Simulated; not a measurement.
Reaction (cleavage of the Si–Si bond): `O[SiH](F)[SiH2][SiH3]` + `C=NC=N` → `C=N/C=N/[SiH3]` + `O[SiH](F)[SiH3]`

Computed with an electronic-structure code on PBE0-D4/def2-TZVP structures; ΔE is electronic, products minus reactants. CBS: MP2 limit from def2 TZ/QZ plus the TZ coupled-cluster correction, frozen cores. Functionals use def2-TZVPP. B3LYP here is the variant with VWN-RPA as its local correlation; programs differ in this. One conformer a species, not always the lowest.

(1) Is it downhill or uphill in electronic energy at CCSD(T)/CBS, and by how much? (An estimate is asked.)

(2) What do these levels give: PBE-D4, r2SCAN-D4, PBE0-D4, B3LYP-D4, ωB97M-V, B2PLYP, PBE, r2SCAN, B3LYP, SCS-MP2/def2-TZVPP, SCS-MP2/def2-QZVPP, CCSD/CBS(def2)? (An estimate is asked.)

Largest T1 diagnostic among the species: 0.015.

Answers

(1) The calculation gave: Downhill: ΔE = -29.8 kJ/mol.

(2) The program gave: PBE-D4 -14.0, r2SCAN-D4 -25.8, PBE0-D4 -18.1, B3LYP-D4 -32.4, ωB97M-V -34.8, B2PLYP -36.7, PBE -14.7, r2SCAN -26.0, B3LYP -33.6, SCS-MP2/def2-TZVPP -41.7, SCS-MP2/def2-QZVPP -42.6, CCSD/CBS(def2) -32.4 kJ/mol.

In def2-TZVPP, CCSD(T) changes the Hartree–Fock value by +20.9 kJ/mol (the triples alone add +2.6 kJ/mol) and MP2 changes it by +10.1 kJ/mol. From PBE to PBE0 (25 % exact exchange), in def2-TZVPP and without D4, ΔE moves by −4.2 kJ/mol.

Wall-clock times of runs on species here (8 to 12 atoms): PBE0-D4/def2-TZVPP single point (4 runs), 2.5 to 4.4 s each; PBE0-D4/def2-TZVP vibrational analysis (3 runs), 77 s to 5 min each. They ran on 2 to 4 threads of Arm Neoverse V1 or Intel Xeon Platinum 8375C (where recorded). Some hosts were shared, and the program was a development build.
